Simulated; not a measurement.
Ar2+, configuration [Ne] 3s1.75 3p4 3d0.25 (fractional occupations, a model configuration).

Method: Dirac Kohn-Sham, exchange-only PBE, spin-unpolarised, spherical densities, finite nucleus; open shells fill j = l - 1/2 first; Fermi nuclear charge, rms radius 3.4274 fm; computed with a radial shooting solver on a logarithmic mesh with Libxc functionals.

Energy parts (hartree):
total: -526.64258
kinetic: 530.45342
electron-nucleus: -1241.56159
Hartree: 213.72050
exchange: -29.25491

Orbitals (lengths in bohr, moments of r in powers of bohr):
1s1/2: occ. 2; eigenvalue (hartree) -115.8296; <r^4> 0.0002522
2s1/2: occ. 2; eigenvalue (hartree) -12.00763; <r^4> 0.07400
2p1/2: occ. 2; eigenvalue (hartree) -9.60548; <r^4> 0.06439
2p3/2: occ. 4; eigenvalue (hartree) -9.52303; <r^4> 0.06582
3s1/2: occ. 1.75; eigenvalue (hartree) -1.83725; <r^4> 6.637
3p1/2: occ. 2; eigenvalue (hartree) -1.28719; <r^4> 10.87
3p3/2: occ. 2; eigenvalue (hartree) -1.27890; <r^4> 11.07
3d3/2: occ. 0.25; eigenvalue (hartree) -0.52713; <r^4> 57.01
3d5/2: occ. 0; eigenvalue (hartree) -0.52672; <r^4> 57.19
4s1/2: occ. 0; eigenvalue (hartree) -0.49159; <r^4> 300.6
4p1/2: occ. 0; eigenvalue (hartree) -0.37336; <r^4> 552.4
4p3/2: occ. 0; eigenvalue (hartree) -0.37211; <r^4> 558.7

The highest occupied level is 3d3/2 at -14.344 eV. Summed over all electrons, <r^2> = 16.43 bohr^2, which gives a Langevin (diamagnetic) susceptibility term of -13 x 10^-6 cm^3/mol. The electron density at the nucleus is 4338 e/bohr^3. The density falls to 0.001 e/bohr^3 at r = 3.29 bohr.

Cost: the calculation behind this took 0.1 s on one thread (processor not recorded).
